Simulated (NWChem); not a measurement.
Species: AlNH₆O₃; SMILES of its parts N.[OH][Al]([OH])[OH]

```xyz
11

Al     0.0001     0.0132    -0.1699
O      1.6943     0.3251    -0.4220
H      1.9196     1.0942    -0.9594
O     -1.0955     1.3531    -0.3568
H     -1.8298     1.2323    -0.9710
O     -0.5927    -1.5690    -0.5889
H     -0.0737    -2.0730    -1.2273
N     -0.0113    -0.1497     1.8580
H     -0.3943    -1.0542     2.1327
H     -0.5840     0.5905     2.2632
H      0.9397    -0.0686     2.2175
```
Atoms are numbered in this order, from 1.

All runs: NWChem. Pople sets run with spherical d functions. The geometry was optimised at B3LYP/6-31G* (spherical d). GIAO values for the isolated, static molecule; σ is the absolute isotropic shielding, δ = σ(reference) − σ with the isolated reference molecule computed at the same levels (1H: tetramethylsilane, 15N: ammonia, 17O: water).

| level | σ Al1 (ppm) | δ O2 (ppm) | δ H3 (ppm) | δ N8 (ppm) | δ H9 (ppm) |
|---|---|---|---|---|---|
| LDA (Slater exchange, VWN5)/pcSseg-1 | 448.3 | 27.8 | 0.79 | 39.7 | 1.81 |
| Hartree-Fock/6-31G* | 555.1 | -0.5 | 0.74 | 13.1 | 2.12 |
| KT2/pcSseg-1 | 479.1 | 15.6 | 0.39 | 33.0 | 1.87 |
| B3LYP/6-311G** | 480.1 | ? | ? | ? | ? |

Task: Complete the blanks.

Result: 
- B3LYP/6-311G**, δ O2 (ppm): 13.5
- B3LYP/6-311G**, δ H3 (ppm): 0.21
- B3LYP/6-311G**, δ N8 (ppm): 36.4
- B3LYP/6-311G**, δ H9 (ppm): 1.70
